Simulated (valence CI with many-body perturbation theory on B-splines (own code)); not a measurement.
## Pa LXXVIII: key properties

Method: valence CI with perturbative core correlation (CI+MBPT): four valence electrons over a frozen Dirac-Fock core [Ne], a basis of 11 s, 11 p, 10 d, 8 f, 5 g, 2 h functions for each j, with the one-electron correlation potential Σ1, the two-electron term Σ2, the three-electron term Σ3, Breit, model QED; selected CI, second order for the rest, scaled by the run's own slope (own B-spline code, finite nucleus).

The last digits are not significant, and no measured levels were compared; by estimate large intervals hold to a few tenths of a per cent, small ones and those within an open d or f shell to about a per cent. Among the levels kept, up to 600 cm⁻¹ of a level comes from second order outside the variational space, and about a tenth of that is noise between levels of different J, which matters for small intervals.

Levels are named by their leading jj configuration (3d3/2^4 stands for four electrons in 3d with j = 3/2), which in mixed levels can hold well under half, so a name can repeat and another be missing.

Rates and lifetimes use the calculated energies. Strong lines usually hold to 10 to 20 %, long lifetimes can be off by a factor of two.

Task: What is the ground level?

Result: (3s^2 3p1/2^2) J=0, composition 68 % 3s²3p² ³P + 32 % 3s²3p² ¹S.

Task: What is the ionisation energy?

Result: 11099 eV; NIST lists 11100 ± 120 eV (theoretical).

Task: Where does the other parity begin?

Result: At (3s 3p1/2^2 3p3/2) J=2, 9793.3 × 10³ cm⁻¹.

Task: Name the longest-lived excited levels whose lifetime is computed, and their main decay.

Result: (3s^2 3p1/2 3p3/2) J=2 at 7947.1 × 10³ cm⁻¹ lives 3.93 ns, mostly by E2 to (3s^2 3p1/2^2) J=0.

Task: How well does LS coupling describe the low levels?

Result: Among the lowest 20 levels the leading LS term, summed over configurations, holds 58 % on average. For single configurations the figures are 54 % in LS and 92 % in jj coupling. Terms mix most in the J = 2 level at 14168 × 10³ cm⁻¹, where the leading one holds 26 %.

Cost: the calculation behind this took 66 s of wall time on one thread of AMD EPYC 9R45 (Zen 5). The host was shared, so the time is rough.
